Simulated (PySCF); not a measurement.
# Static response to an electric field

Species: C5H8N2OS.
Cartesian coordinates in Å at the GFN2-xTB level; atoms count from 1:
```xyz
17
C5H8N2OS angstrom
C     -2.6562    0.7280    0.6249
C     -1.4896   -0.2373    0.4967
O     -0.9501   -0.1110   -0.8066
C      0.1876   -0.8991   -1.0422
C      1.4164   -0.3428   -0.3853
N      2.3910    0.2320   -1.1265
C      3.3216    0.6732   -0.3532
S      2.9803    0.3702    1.3153
N      1.5774   -0.3558    0.9130
H     -3.4075    0.5028   -0.1268
H     -3.0996    0.6436    1.6130
H     -2.3108    1.7467    0.4731
H     -0.7195   -0.0144    1.2476
H     -1.8267   -1.2745    0.6525
H      0.3468   -0.8901   -2.1223
H      0.0242   -1.9308   -0.6946
H      4.2078    1.1714   -0.6883
```

Level: PBE0/def2-SVPD (PySCF), static field, nuclei fixed, core orbitals frozen in the response. The polarisability tensor in these axes (au):

```
x   112.04   8.53   3.60
y     8.53  75.15   2.91
z     3.60   2.91  94.03
```

Question: Give the principal values, the mean and the anisotropy Δα = √{½[(α1 − α2)² + (α2 − α3)² + (α1 − α3)²]}.

Answer: Principal values 73.07, 93.40 and 114.75 au; mean 93.74 au = 13.89 Å³ = 15.46 × 10⁻⁴⁰ C²·m²/J; Δα = 36.10 au (39 % of the mean).

Question: What is the dipole moment, and where does it point?

Answer: (1.52, 0.00, 0.98) D, 1.81 D in size, pointing from the negative to the positive side. Measured along this direction, the outermost atoms are H10 at the negative end and S8 and H17 at the positive end.

Question: Traceless (Buckingham) quadrupole moment about the centre of nuclear charge: eigenvalues?

Answer: -9.82, -1.50, 11.32 D·Å. The values depend on the origin, since the dipole doesn't vanish. The electronic extent ⟨r²⟩ about the same centre is 1657 bohr², a root-mean-square distance of 2.47 Å for the 76 electrons.

Question: In a dilute gas of rigid molecules at 350 K, how does the orientational term μ²/3kT compare with the electronic polarisability?

Answer: In Gaussian units μ²/3kT = 22.61 Å³ against 13.89 Å³, a ratio of 1.63; the Debye molar polarisation (4π/3)N_A(α + μ²/3kT) is 92.1 cm³/mol, leaving out the vibrational part.

Question: What would n − 1 = 2πNα be for an ideal gas of these molecules at 273.15 K and 1 atm, electronic part alone?

Answer: N = p/kT = 2.6868 × 10¹⁹ cm⁻³, so n − 1 = 2π × N × 13.89 × 10⁻²⁴ cm³ = 2345 × 10⁻⁶ at long wavelengths.

One conformer (not necessarily the lowest) at the GFN2-xTB geometry, without solvent, vibrations or thermal averaging.

These values come from a run that also computed excited states. The run took 91 s wall on Intel Xeon Platinum 8259CL at 2.50 GHz, one thread, shared host, and the process peaked at 1.1 GiB of memory.
